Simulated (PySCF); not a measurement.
Isomers of C5H8ClF3Si.

All values: PBE0/pcSseg-1 (PySCF) at GFN2-xTB geometries, gas phase, one conformer each.

**Question.** Rank by the lowest Hirshfeld charge on any atom, lowest value first.
A. `[F:1][C:2]([F:3])([F:4])[CH2:5][C:6]1([Cl:7])[CH2:8][SiH2:9][CH2:10]1` with C2–C5–C6–Cl7 62°, C5–C6–C8–Si9 -139°, C6–C8–Si9–C10 14°, C8–Si9–C10–C6 -14°, C5–C6–C10–Si9 142°
B. `[CH3:1]/[C:2](=[CH:3]/[C@H:4]([F:5])[Cl:6])[CH2:7][SiH:8]([F:9])[F:10]` with C2–C3–C4–F5 48°, C1–C2–C7–Si8 86°, C2–C7–Si8–F9 -61°
C. `[F:1][C:2]([F:3])([F:4])[C@@H:5]([Cl:6])[C@@H:7]1[CH2:8][CH2:9][SiH2:10]1` with C2–C5–C7–C8 175°, C5–C7–C8–C9 -136°, C7–C8–C9–Si10 14°, C8–C9–Si10–C7 -11°, C5–C7–Si10–C9 131°
D. `[F:1][C:2]([F:3])([F:4])[Si@H:5]([CH2:6][Cl:7])[CH:8]1[CH2:9][CH2:10]1` with C2–Si5–C6–Cl7 179°, C2–Si5–C8–C9 -176°
E. `[CH3:1]/[CH:2]=[C:3](\[CH2:4][Cl:5])[SiH2:6][C:7]([F:8])([F:9])[F:10]` with C2–C3–C4–Cl5 179°, C2–C3–Si6–C7 0°

**Answer.** B (-0.202 e), A (-0.180 e), C (-0.162 e), D (-0.134 e), E (-0.111 e).

**Question.** Rank by LUMO energy, highest first.
A. `[CH3:1]/[C:2](=[CH:3]\[Cl:4])[C@@H:5]([SiH3:6])[C:7]([F:8])([F:9])[F:10]` with C1–C2–C5–Si6 95°
B. `[CH3:1]/[CH:2]=[C:3](\[CH2:4][Cl:5])[SiH2:6][C:7]([F:8])([F:9])[F:10]` with C2–C3–C4–Cl5 179°, C2–C3–Si6–C7 0°
C. `[CH3:1]/[C:2](=[CH:3]/[C@H:4]([F:5])[Cl:6])[CH2:7][SiH:8]([F:9])[F:10]` with C2–C3–C4–F5 48°, C1–C2–C7–Si8 86°, C2–C7–Si8–F9 -61°
D. `[F:1][SiH2:2][C@:3]1([CH:4]([F:5])[F:6])[CH2:7][C@@H:8]([Cl:9])[CH2:10]1` with F1–Si2–C3–C4 173°, Si2–C3–C4–F5 170°, Si2–C3–C7–C8 -101°, C3–C7–C8–Cl9 -134°, C7–C8–C10–C3 14°, Si2–C3–C10–C8 102°
E. `[F:1][C:2]([F:3])([F:4])[C@@H:5]([Cl:6])[C@H:7]1[CH2:8][CH2:9][SiH2:10]1` with C2–C5–C7–C8 178°

**Answer.** E (0.04 eV), D (-0.11 eV), A (-0.41 eV), B (-0.69 eV), C (-1.00 eV).

**Question.** Rank by HOMO–LUMO gap, highest first.
A. `[CH3:1]/[CH:2]=[C:3](\[Cl:4])[CH2:5][SiH2:6][C:7]([F:8])([F:9])[F:10]` with C2–C3–C5–Si6 -132°, C3–C5–Si6–C7 162°
B. `[CH3:1]/[C:2](=[CH:3]/[C@H:4]([F:5])[Cl:6])[CH2:7][SiH:8]([F:9])[F:10]` with C2–C3–C4–F5 48°, C1–C2–C7–Si8 86°, C2–C7–Si8–F9 -61°
C. `[CH3:1]/[CH:2]=[C:3](\[CH2:4][Cl:5])[SiH2:6][C:7]([F:8])([F:9])[F:10]` with C2–C3–C4–Cl5 179°, C2–C3–Si6–C7 0°
D. `[F:1][C:2]([F:3])([F:4])[Si@H:5]([CH2:6][Cl:7])[CH:8]1[CH2:9][CH2:10]1` with C2–Si5–C6–Cl7 179°, C2–Si5–C8–C9 -176°
E. `[CH3:1]/[CH:2]=[C:3](/[CH2:4][Cl:5])[SiH2:6][C:7]([F:8])([F:9])[F:10]` with C2–C3–C4–Cl5 113°, C2–C3–Si6–C7 72°
F. `[CH3:1]/[C:2](=[CH:3]\[Cl:4])[C@@H:5]([SiH3:6])[C:7]([F:8])([F:9])[F:10]` with C1–C2–C5–Si6 95°

**Answer.** D (8.33 eV), A (7.25 eV), C (7.08 eV), E (6.91 eV), F (6.74 eV), B (6.59 eV).

All values together:

```json
{"SMILES": "C/C=C(\\Cl)C[SiH2]C(F)(F)F", "μ (D)": "3.06", "HOMO (eV)": "-7.31", "LUMO (eV)": "-0.06", "lowest IAO charge (e)": "-0.543 (C)", "highest IAO charge (e)": "+0.733 (Si)", "lowest Hirshfeld charge (e)": "-0.163 (C)", "highest Hirshfeld charge (e)": "+0.314 (Si)"}
{"SMILES": "C/C=C(/Cl)C[SiH2]C(F)(F)F", "μ (D)": "2.59", "HOMO (eV)": "-7.18", "LUMO (eV)": "-0.20", "lowest IAO charge (e)": "-0.547 (C)", "highest IAO charge (e)": "+0.746 (Si)", "lowest Hirshfeld charge (e)": "-0.160 (C)", "highest Hirshfeld charge (e)": "+0.331 (Si)"}
{"SMILES": "C/C=C(/CCl)[SiH2]C(F)(F)F", "μ (D)": "2.53", "HOMO (eV)": "-7.90", "LUMO (eV)": "-0.99", "lowest IAO charge (e)": "-0.425 (C)", "highest IAO charge (e)": "+0.703 (Si)", "lowest Hirshfeld charge (e)": "-0.113 (C)", "highest Hirshfeld charge (e)": "+0.311 (Si)"}
{"SMILES": "C/C=C(\\CCl)[SiH2]C(F)(F)F", "μ (D)": "3.93", "HOMO (eV)": "-7.77", "LUMO (eV)": "-0.69", "lowest IAO charge (e)": "-0.431 (C)", "highest IAO charge (e)": "+0.713 (Si)", "lowest Hirshfeld charge (e)": "-0.111 (C)", "highest Hirshfeld charge (e)": "+0.274 (Si)"}
{"SMILES": "FC(F)(F)[C@@H](Cl)[C@H]1CC[SiH2]1", "μ (D)": "2.44", "HOMO (eV)": "-8.30", "LUMO (eV)": "0.04", "lowest IAO charge (e)": "-0.544 (C)", "highest IAO charge (e)": "+0.804 (C)", "lowest Hirshfeld charge (e)": "-0.167 (C)", "highest Hirshfeld charge (e)": "+0.324 (Si)"}
{"SMILES": "C/C(=C\\Cl)[C@@H]([SiH3])C(F)(F)F", "μ (D)": "2.59", "HOMO (eV)": "-7.15", "LUMO (eV)": "-0.41", "lowest IAO charge (e)": "-0.427 (C)", "highest IAO charge (e)": "+0.804 (C)", "lowest Hirshfeld charge (e)": "-0.131 (C)", "highest Hirshfeld charge (e)": "+0.312 (Si)"}
{"SMILES": "FC(F)(F)CC1(Cl)C[SiH2]C1", "μ (D)": "3.42", "HOMO (eV)": "-8.36", "LUMO (eV)": "0.02", "lowest IAO charge (e)": "-0.543 (C)", "highest IAO charge (e)": "+0.809 (C)", "lowest Hirshfeld charge (e)": "-0.180 (C)", "highest Hirshfeld charge (e)": "+0.351 (Si)"}
{"SMILES": "FC(F)(F)[C@@H](Cl)[C@@H]1CC[SiH2]1", "μ (D)": "3.06", "HOMO (eV)": "-8.22", "LUMO (eV)": "0.06", "lowest IAO charge (e)": "-0.543 (C)", "highest IAO charge (e)": "+0.804 (C)", "lowest Hirshfeld charge (e)": "-0.162 (C)", "highest Hirshfeld charge (e)": "+0.344 (Si)"}
{"SMILES": "FCC(F)(F)[Si]1(CCl)CC1", "μ (D)": "1.80", "HOMO (eV)": "-7.15", "LUMO (eV)": "0.16", "lowest IAO charge (e)": "-0.527 (C)", "highest IAO charge (e)": "+0.909 (Si)", "lowest Hirshfeld charge (e)": "-0.170 (C)", "highest Hirshfeld charge (e)": "+0.317 (Si)"}
{"SMILES": "F[SiH2][C@]1(C(F)F)C[C@@H](Cl)C1", "μ (D)": "2.48", "HOMO (eV)": "-8.37", "LUMO (eV)": "-0.11", "lowest IAO charge (e)": "-0.543 (F)", "highest IAO charge (e)": "+1.084 (Si)", "lowest Hirshfeld charge (e)": "-0.196 (F)", "highest Hirshfeld charge (e)": "+0.424 (Si)"}
{"SMILES": "FC(F)(F)[Si@H](CCl)C1CC1", "μ (D)": "1.61", "HOMO (eV)": "-8.23", "LUMO (eV)": "0.10", "lowest IAO charge (e)": "-0.532 (C)", "highest IAO charge (e)": "+0.897 (Si)", "lowest Hirshfeld charge (e)": "-0.134 (C)", "highest Hirshfeld charge (e)": "+0.352 (Si)"}
{"SMILES": "C/C(=C/[C@H](F)Cl)C[SiH](F)F", "μ (D)": "2.84", "HOMO (eV)": "-7.59", "LUMO (eV)": "-1.00", "lowest IAO charge (e)": "-0.592 (C)", "highest IAO charge (e)": "+1.484 (Si)", "lowest Hirshfeld charge (e)": "-0.202 (F)", "highest Hirshfeld charge (e)": "+0.519 (Si)"}
```

Conformers: `[CH3:1]/[CH:2]=[C:3](\[Cl:4])[CH2:5][SiH2:6][C:7]([F:8])([F:9])[F:10]` with C2–C3–C5–Si6 -132°, C3–C5–Si6–C7 162°; `[CH3:1]/[CH:2]=[C:3](/[Cl:4])[CH2:5][SiH2:6][C:7]([F:8])([F:9])[F:10]` with C2–C3–C5–Si6 -105°, C3–C5–Si6–C7 173°; `[CH3:1]/[CH:2]=[C:3](/[CH2:4][Cl:5])[SiH2:6][C:7]([F:8])([F:9])[F:10]` with C2–C3–C4–Cl5 113°, C2–C3–Si6–C7 72°; `[CH3:1]/[CH:2]=[C:3](\[CH2:4][Cl:5])[SiH2:6][C:7]([F:8])([F:9])[F:10]` with C2–C3–C4–Cl5 179°, C2–C3–Si6–C7 0°; `[F:1][C:2]([F:3])([F:4])[C@@H:5]([Cl:6])[C@H:7]1[CH2:8][CH2:9][SiH2:10]1` with C2–C5–C7–C8 178°; `[CH3:1]/[C:2](=[CH:3]\[Cl:4])[C@@H:5]([SiH3:6])[C:7]([F:8])([F:9])[F:10]` with C1–C2–C5–Si6 95°; `[F:1][C:2]([F:3])([F:4])[CH2:5][C:6]1([Cl:7])[CH2:8][SiH2:9][CH2:10]1` with C2–C5–C6–Cl7 62°, C5–C6–C8–Si9 -139°, C6–C8–Si9–C10 14°, C8–Si9–C10–C6 -14°, C5–C6–C10–Si9 142°; `[F:1][C:2]([F:3])([F:4])[C@@H:5]([Cl:6])[C@@H:7]1[CH2:8][CH2:9][SiH2:10]1` with C2–C5–C7–C8 175°, C5–C7–C8–C9 -136°, C7–C8–C9–Si10 14°, C8–C9–Si10–C7 -11°, C5–C7–Si10–C9 131°; `[F:1][CH2:2][C:3]([F:4])([F:5])[Si:6]1([CH2:7][Cl:8])[CH2:9][CH2:10]1` with F1–C2–C3–F4 148°, C2–C3–Si6–C7 -74°, C3–Si6–C7–Cl8 -176°; `[F:1][SiH2:2][C@:3]1([CH:4]([F:5])[F:6])[CH2:7][C@@H:8]([Cl:9])[CH2:10]1` with F1–Si2–C3–C4 173°, Si2–C3–C4–F5 170°, Si2–C3–C7–C8 -101°, C3–C7–C8–Cl9 -134°, C7–C8–C10–C3 14°, Si2–C3–C10–C8 102°; `[F:1][C:2]([F:3])([F:4])[Si@H:5]([CH2:6][Cl:7])[CH:8]1[CH2:9][CH2:10]1` with C2–Si5–C6–Cl7 179°, C2–Si5–C8–C9 -176°; `[CH3:1]/[C:2](=[CH:3]/[C@H:4]([F:5])[Cl:6])[CH2:7][SiH:8]([F:9])[F:10]` with C2–C3–C4–F5 48°, C1–C2–C7–Si8 86°, C2–C7–Si8–F9 -61°.

Time and hardware: 12 timed runs behind this (PBE0/pcSseg-1 NMR shielding; inputs of 18 atoms) took 88 s to 1.8 min of wall time each (median 93 s), on one thread of Arm Neoverse N1. The hosts were shared with other jobs, which can slow a run.
